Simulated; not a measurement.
A set of 12 reactions (substitution), with CCSD(T)/CBS values in kJ/mol:

```
                                                                           reaction     ΔE
                              `BN[SiH2]C=C` + `C=C(N)O` → `C=COC(=C)N` + `BN[SiH3]`   76.0
                 `C=C[SiH](C)O[SiH3]` + `CS[Si]S` → `CS[Si]SC` + `C=C[SiH2]O[SiH3]`   86.2
                       `COB(OC)OC` + `[SiH3]C[AsH2]` → `C[AsH]C[SiH3]` + `COB(O)OC`  -69.2
`C[CH2][Zn][CH3]` + `[OH][Al]([OH])[SiH3]` → `C[O][Al]([OH])[SiH3]` + `C[CH2][ZnH]`   92.3
                                              `O=CBBr` + `OC=S` → `O=COC=S` + `BBr`  -19.5
                                                  `CBC(C)F` + NH₃ → `CBC(C)N` + H–F   -4.2
                             `CC1(F)CO1` + `[SeH][InH2]` → `C[Se][InH2]` + `FC1CO1`   40.2
                                                 `CC(C)Br` + HCl → `CC(Cl)Br` + CH₄   31.0
                                   `C[B]([GaH2])CO` + `BN` → `BNCO` + `C[BH][GaH2]`   61.5
                  `BC(=C)O[SiH2]F` + `C1N[SiH2]1` → `BC(=C)N1C[SiH2]1` + `O[SiH2]F`  -41.6
                               `C[C]1([AlH2])C=C1` + HCl → `CC1(Cl)C=C1` + `[AlH3]`   20.5
                                                      `ClCI` + CH₃OH → `COCI` + HCl  -15.8
```

Computed with an electronic-structure code on PBE0-D4/def2-TZVP structures; ΔE is electronic, products minus reactants. CCSD(T)/CBS is the MP2 limit (def2-TZVPP, def2-QZVPP) plus CCSD(T) − MP2 in def2-TZVPP, frozen cores. This one scheme is used for every species. Functionals use def2-TZVPP. def2 core potentials past Kr. For As, Br, Ga, I, In, Se outer-core shells are correlated without core-valence functions, which leaves a few kJ/mol of doubt a bond. Scalar relativity is left out up to krypton. Each species was taken in one conformer, which may not be the lowest. Close contacts that the SMILES don't draw, and that count in the energies: O···Ga 2.33 Å in `C[B]([GaH2])CO`.

**Question.** Give the mean, mean absolute and largest difference (level minus CCSD(T)/CBS, kJ/mol) for: r2SCAN-D4, PBE0-D4, ωB97X-V, ωB97M-V, PBE, r2SCAN, MP2/def2-TZVPP, CCSD/def2-TZVPP, HF/def2-QZVPP, MP2/def2-QZVPP, SCS-MP2/def2-QZVPP, HF/CBS(def2), MP2/CBS(def2), CCSD/CBS(def2). (Estimate.)

**Answer.** The calculation gave: 
```tsv
level	mean	mean absolute	largest
r2SCAN-D4	-1.3	6.0	14.2
PBE0-D4	-1.8	3.5	-9.7
ωB97X-V	-1.2	6.3	-13.4
ωB97M-V	0.4	4.5	10.4
PBE	-2.1	5.6	13.8
r2SCAN	-1.1	6.1	15.5
MP2/def2-TZVPP	-1.8	3.7	-8.4
CCSD/def2-TZVPP	-0.2	3.4	-8.3
HF/def2-QZVPP	-1.7	12.0	-28.3
MP2/def2-QZVPP	-1.2	4.2	9.0
SCS-MP2/def2-QZVPP	-1.6	2.1	-3.7
HF/CBS(def2)	-1.7	12.0	-28.3
MP2/CBS(def2)	-0.8	4.8	11.6
CCSD/CBS(def2)	0.8	1.7	2.7
```

The largest T1 diagnostic in the set is 0.018, for `O=COC=S` (customary mark 0.02).

CCSD(T)/CBS is a level of theory with its own doubt, and the functionals carry their triple-zeta basis error, so these figures describe this set and don't rank the functionals.

Wall times of runs on species here (2 to 16 atoms): PBE0-D4/def2-TZVPP single point (46 runs), 0.15 to 14 s each on 2 to 4 threads, plus one NVIDIA H100 GPU for 3 of the runs; B97M-V/def2-TZVPP single point (39 runs), 0.45 to 33 s each on 2 to 4 threads, plus one NVIDIA H100 GPU for 3 of the runs; wB97M-V/def2-TZVPP single point (46 runs), 0.55 to 40 s each on 2 to 4 threads, plus one NVIDIA H100 GPU for 3 of the runs; CCSD(T)/def2-QZVPP single point (12 runs), 0.75 to 87 s each on 2 threads, plus one NVIDIA H100 GPU for 3 of the runs; MP2/def2-QZVPP single point (32 runs), 3.7 to 56 s each on 2 to 4 threads, plus one NVIDIA H100 GPU for 3 of the runs; PBE0-D4/def2-TZVP vibrational analysis (38 runs), 1.2 s to 7.6 min each on 2 to 4 threads, plus one NVIDIA H100 GPU for 4 of the runs. They ran on various AMD EPYC, Arm Neoverse and Intel Xeon processors (where recorded). Some hosts and some GPUs were shared with other jobs. The program was a development build.
